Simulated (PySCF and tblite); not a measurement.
Results of a calculation; reference values are marked as such.
5 constitutional isomers of C4H9BS2:

```tsv
isomer	SMILES
A	[CH2:1]=[CH:2][S:3][CH2:4][BH:5][S:6][CH3:7]
B	[BH:1]1[CH2:2][S:3][CH2:4][CH2:5][CH2:6][S:7]1
C	[CH3:1][C@H:2]1[S:3][BH:4][S:5][C@@H:6]1[CH3:7]
D	[CH3:1][C@@H:2]1[CH2:3][S:4][CH2:5][BH:6][S:7]1
E	[BH:1]1[CH2:2][CH2:3][CH2:4][S:5][CH2:6][S:7]1
```

Protocol: conformer search, at most 4 conformers an isomer, GFN2-xTB geometries, energies PBE0/pcSseg-1 (D3(BJ) added where defined), GIAO shieldings PBE0/pcSseg-1, weights at 298.15 K with GFN2-xTB thermal terms. Programs: PySCF with density fitting and tblite.

Question: What shifts does each isomer give (ppm; of two unlike H on one atom, a is the less shielded)?

Answer: 
A: ¹H (against TMS): 6.39 (H2, 1H), 5.22 (H1a, 1H), 5.00 (H1b, 1H), 2.47 (H4, 2H), 2.44 (H7, 3H). ¹³C (against TMS): 145.1 (C2), 110.5 (C1), 27.6 (C4), 20.2 (C7). ¹¹B (against BF3·OEt2): 70.8 (B5).

B: ¹H (against TMS): 3.13 (H6, 2H), 2.80 (H2, 2H), 2.69 (H4, 2H), 1.86 (H5, 2H). ¹³C (against TMS): 41.3 (C4), 36.7 (C6), 33.4 (C5), 26.7 (C2). ¹¹B (against BF3·OEt2): 64.7 (B1).

C: ¹H (against TMS): 3.49 (H2/H6, 2H), 1.37 (H1/H7, 6H). ¹³C (against TMS): 62.0 (C2/C6), 23.9 (C1/C7). ¹¹B (against BF3·OEt2): 57.3 (B4).

D: ¹H (against TMS): 3.09 (H2, 1H), 2.79 (H3a, 1H), 2.72 (H5a, 1H), 2.72 (H5b, 1H), 2.50 (H3b, 1H), 1.49 (H1, 3H). ¹³C (against TMS): 43.0 (C2), 42.3 (C3), 26.6 (C5), 25.2 (C1). ¹¹B (against BF3·OEt2): 62.7 (B6).

E: ¹H (against TMS): 3.98 (H6, 2H), 2.82 (H4, 2H), 1.88 (H3, 2H), 1.83 (H2, 2H). ¹³C (against TMS): 45.4 (C6), 44.3 (C4), 27.8 (C3), 25.3 (C2). ¹¹B (against BF3·OEt2): 69.7 (B1). H not on carbon is left out.

The conformer set may be incomplete (the search or the number kept was capped). Shifts are unscaled: against experiment ¹³C can be off by 15 ppm or more and ¹H by 0.8 ppm. The minima are those of GFN2-xTB; planar forms about aryl–S or allylic bonds may be saddles in DFT.

The run behind this (16 atoms in its input) took 15 min on one thread of Intel Xeon Platinum 8259CL, with a peak memory of 0.91 GiB. The host was shared with other jobs, which can slow a run.
